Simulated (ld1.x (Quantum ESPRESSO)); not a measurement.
Logarithmic derivatives: Ce, PAW

```
Element                 : Ce (Z = 58)
Generator               : ld1.x (Quantum ESPRESSO) 7.5
Type                    : PAW
Functional              : LDA (PZ)
Relativity              : scalar-relativistic
Frozen core             : [Kr] 4d10
Valence charge          : 12
Reference configuration : 4f1 5s2 5p6 5d1 6s2 6p0
Partial waves           : 5s (bound): rcut 2.46, rcutus 2.60 bohr; 6s (bound): rcut 2.46, rcutus 2.60 bohr; 5p (bound): rcut 3.04, rcutus 3.86 bohr; 6p (bound, empty): rcut 3.04, rcutus 3.86 bohr; 5d (bound): rcut 4.18, rcutus 5.38 bohr; 5d channel at 0.75 Ry: rcut 4.18, rcutus 5.38 bohr; 4f (bound): rcut 1.20, rcutus 1.46 bohr; 4f channel at 2.35 Ry: rcut 1.20, rcutus 1.46 bohr
Local potential         : all-electron potential smoothed inside 1.96 bohr (lloc = -2)
Core correction         : a·sin(br)/r model core inside 0.95 bohr
Augmentation charge     : BESSEL, radius 1.08 bohr
```

The phase is arctan(r·u′/u) with u = r·R(r), unwrapped; energies in Ry, scanned from -5 to 5 Ry. A pole is an energy at which the radial function vanishes at the test radius. The pseudo phase is shifted by a multiple of π to meet the all-electron one at the reference energy, and phase errors are pseudo minus all-electron; the curves can meet again beyond the range given. Levels narrower than the energy grid can be missing from the lists of poles.

Question: For each channel, where are the poles, and over which energies does the pseudopotential scatter like the atom?

Answer:

```
channel  radius (bohr)  reference energy (Ry)  poles, all-electron            poles, pseudo  unbroken range about the reference energy with phases within 0.05 rad  phase error 1 Ry above the reference energy (rad)
      s           5.88                  -0.29    -0.14, 1.38, 3.75  -0.14, 1.36, 3.15, 4.91                                                              below 2.0                                             -0.012
      p           5.88                  -0.10     0.21, 1.85, 4.31         0.21, 1.67, 3.60                                                              below 0.7                                             -0.435
      d           5.88                  -0.23    -0.20, 0.91, 2.76  -0.20, 0.91, 2.54, 4.93                                                              below 1.4                                             +0.000
      f           5.88                  -0.41     0.79, 2.15, 4.15         0.79, 2.15, 4.16                                                        the whole range                                             +0.000
```

Phases in the d channel:

| E (Ry) | all-electron | pseudo |
| --- | --- | --- |
| -5.00 | 1.494 | 1.494 |
| -4.74 | 1.492 | 1.492 |
| -4.48 | 1.490 | 1.490 |
| -4.22 | 1.487 | 1.487 |
| -3.96 | 1.485 | 1.485 |
| -3.70 | 1.482 | 1.482 |
| -3.44 | 1.478 | 1.478 |
| -3.18 | 1.474 | 1.474 |
| -2.92 | 1.470 | 1.470 |
| -2.66 | 1.465 | 1.465 |
| -2.40 | 1.460 | 1.460 |
| -2.14 | 1.453 | 1.453 |
| -1.88 | 1.445 | 1.444 |
| -1.62 | 1.435 | 1.434 |
| -1.36 | 1.421 | 1.421 |
| -1.10 | 1.403 | 1.403 |
| -0.84 | 1.376 | 1.375 |
| -0.58 | 1.326 | 1.325 |
| -0.32 | 1.079 | 1.076 |
| -0.06 | -1.837 | -1.840 |
| 0.20 | -2.362 | -2.385 |
| 0.46 | -4.288 | -4.294 |
| 0.72 | -4.624 | -4.624 |
| 0.98 | -4.737 | -4.738 |
| 1.24 | -4.829 | -4.838 |
| 1.50 | -5.008 | -5.087 |
| 1.76 | -6.536 | -7.263 |
| 2.02 | -7.621 | -7.709 |
| 2.28 | -7.760 | -7.804 |
| 2.54 | -7.820 | -7.854 |
| 2.80 | -7.860 | -7.897 |
| 3.06 | -7.897 | -7.949 |
| 3.32 | -7.943 | -8.053 |
| 3.58 | -8.028 | -8.656 |
| 3.84 | -8.391 | -10.668 |
| 4.10 | -10.549 | -10.867 |
| 4.36 | -10.842 | -10.931 |
| 4.62 | -10.916 | -10.966 |
| 4.88 | -10.954 | -10.991 |

Timing: the calculation behind this took 3.7 s of wall time on one thread (processor not recorded).
